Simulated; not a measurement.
Reactions of `C[CH2][Zn][CH3]`.

Program: an electronic-structure code. Geometries: PBE0-D4/def2-TZVP. ΔE: electronic, gas phase. CBS: MP2 limit from def2 TZ/QZ plus the TZ coupled-cluster correction, frozen cores. This one scheme is used for every species. def2 core potentials past Kr. For Br, Ge, Se, Sn outer-core shells are correlated without core-valence functions, which leaves a few kJ/mol of doubt a bond. Scalar relativity is left out up to krypton. Each species was taken in one conformer, which may not be the lowest.

| reaction | CCSD/CBS(def2) (kJ/mol) |
| --- | --- |
| `C[CH2][Zn][CH3]` + HBr → `[CH3][Zn][Br]` + `CC` | -204 |
| `C[CH2][Zn][CH3]` + `[NH2][SnH3]` → `CC[NH][SnH3]` + `[CH3][ZnH]` | 43 |
| `C[CH2][Zn][CH3]` + NH₃ → `[CH3][Zn][NH2]` + `CC` | -53 |
| `C[CH2][Zn][CH3]` + `C#CO` → `C#C[O][Zn][CH3]` + `CC` | -123 |
| `C[CH2][Zn][CH3]` + `C[SiH2]O` → `CCO[SiH2]C` + `[CH3][ZnH]` | 51 |
| `C[CH2][Zn][CH3]` + `[GeH3][SeH]` → `C[Se][GeH3]` + `C[CH2][ZnH]` | 37 |
| `C[CH2][Zn][CH3]` + `[SiH3]S` → `[CH3][Zn][S][SiH3]` + `CC` | -149 |
| `C[CH2][Zn][CH3]` + `[SH][Al]([Cl])[Cl]` → `C[S][Al]([Cl])[Cl]` + `C[CH2][ZnH]` | 50 |
| `C[CH2][Zn][CH3]` + `F[Si](F)(F)S` → `[CH3][Zn][S][Si](F)(F)F` + `CC` | -164 |
| `C[CH2][Zn][CH3]` + H₂O → `[CH3][Zn][CH2]O` + CH₄ | 62 |

Problem. Give the CCSD(T)/CBS values in the same order. (Estimate.)

Solution. Computed: -198, 44, -52, -121, 53, 37, -147, 50, -162, 62 kJ/mol.

Largest T1 diagnostic: 0.016, for `C#C[O][Zn][CH3]`.

Wall-clock times of runs on species here (2 to 15 atoms): PBE0-D4/def2-TZVP relaxation (25 runs), 0.8 to 98 s each on 2 to 4 threads, plus one NVIDIA H100 GPU for 4 of the runs; PBE0-D4/def2-TZVP vibrational analysis (23 runs), 0.8 s to 4.3 min each on 2 to 4 threads, plus one NVIDIA H100 GPU for 3 of the runs. They ran on various AMD EPYC, Arm Neoverse and Intel Xeon processors (where recorded). Some hosts and some GPUs were shared with other jobs. The program was a development build.
